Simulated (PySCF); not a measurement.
# Nuclear quadrupole coupling in `C[SiH2]CS[Si@H](O)S[SiH3]`

Species: C₂H₁₂OS₂Si₃.
Structure used (GFN2-xTB), in Å, numbered top down from 1:
```
atom  x, y, z in Å
C1    -2.6260    1.9686    0.3203
Si2   -2.1596    0.5601   -0.8583
C3    -1.5997   -0.9321    0.1878
S4    -0.1051   -0.5430    1.1732
Si5    1.3910   -1.1349   -0.2180
O6     0.9642   -2.5682   -0.8377
S7     3.3019   -1.3516    0.7212
Si8    3.4580    0.4122    1.9332
H9    -2.8779    2.8733   -0.2245
H10   -1.8056    2.2006    0.9944
H11   -3.4851    1.7018    0.9305
H12   -1.0583    0.9545   -1.7448
H13   -3.3084    0.1158   -1.6573
H14   -1.3699   -1.8081   -0.4103
H15   -2.3535   -1.2106    0.9212
H16    1.5001   -0.1787   -1.3081
H17    1.6047   -3.2703   -0.9269
H18    3.1977    1.5549    1.0667
H19    2.4878    0.3196    3.0115
H20    4.8386    0.3471    2.3803
```

Field gradients from the PBE0/pcSseg-1 density (PySCF, non-relativistic), principal values in atomic units, ordered |Vxx| ≤ |Vyy| ≤ |Vzz|:

```csv
atom,Vxx,Vyy,Vzz
S4,0.0606,2.1206,-2.1812
O6,-0.3533,-1.1699,1.5232
S7,0.3693,1.3019,-1.6713
```

Q: Find the asymmetry η = (Vxx − Vyy)/Vzz and the couplings χ = eQV/h (234.96 MHz × Q in barn × V in au), with Q(33S) = −0.0678 b, Q(17O) = −0.0256 b.

A: 
```
atom                environment  nucleus     η  χzz (MHz)  χxx (MHz)  χyy (MHz)
  S4  sulfur bonded to C and Si      33S  0.94      34.75      -0.97     -33.78
  O6             silanol oxygen      17O  0.54      -9.16       2.13       7.04
  S7      sulfur bonded to 2 Si      33S  0.56      26.62      -5.88     -20.74
```

At S4 η is above 0.9: Vyy and Vzz are nearly equal in size and opposite in sign, so a small change could swap them and flip the sign of χzz. The tensor is traceless: Vxx + Vyy + Vzz = 0.

Q: What is Vzz at S7 in SI units (1 au = 9.71736 × 10²¹ V/m²)?

A: -1.6713 au = -16.240 × 10²¹ V/m².

Q: What couplings would deuterons (Q(2H) = 0.00286 b) have in place of the hydrogens, at this geometry?

A: 
```tsv
atom	bonded to	bond length (Å)	Vzz (au)	η	χzz (kHz)
H9	C1	1.086	0.3263	0.01	219
H10	C1	1.087	0.3207	0.01	216
H11	C1	1.087	0.3236	0.01	217
H12	Si2	1.468	0.1590	0.03	107
H13	Si2	1.468	0.1592	0.00	107
H14	C3	1.085	0.3115	0.07	209
H15	C3	1.088	0.3161	0.06	212
H16	Si5	1.454	0.1652	0.02	111
H17	O6	0.955	0.5066	0.07	340
H18	Si8	1.458	0.1647	0.03	111
H19	Si8	1.453	0.1669	0.02	112
H20	Si8	1.453	0.1685	0.02	113
```

Isolated species at its GFN2-xTB geometry (one conformer only). GFN2-xTB bond lengths can be off by several hundredths of an ångström, more for odd bonds, and the gradients follow them. These gradients aren't converged with respect to the basis.

Timing: the PBE0/pcSseg-1 NMR shielding run behind this (20 atoms in its input) took 61 s of wall time on one thread of Arm Neoverse V1, with a peak memory of 1.1 GiB. The host was shared with other jobs, which can slow a run.
